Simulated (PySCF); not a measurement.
SeHBr, SMILES Br[SeH]. Heavy atoms are numbered as in [SeH:1][Br:3]. Hydrogens are named by the atom that carries them.

The structure is a stationary point at B3LYP-D3(BJ)/def2-TZVP.

These are PySCF with ωB97X/def2-TZVPD values and carry that method's errors.

Mulliken values depend strongly on the basis, most of all with diffuse functions as here. Atomic charges (e), one atom of each kind:

```csv
atom,meta-Löwdin,IAO,Mulliken
Se1 (SeH),0.08,[?],-0.01
H on Se1,0.07,[?],0.15
Br3,-0.15,[?],-0.14
```

### Question
What belongs in the gaps? (An estimate is asked for; the answer gives what the named calculation found.)

### Answer

- Se1 (SeH), IAO: 0.08
- H on Se1, IAO: 0.06
- Br3, IAO: -0.14
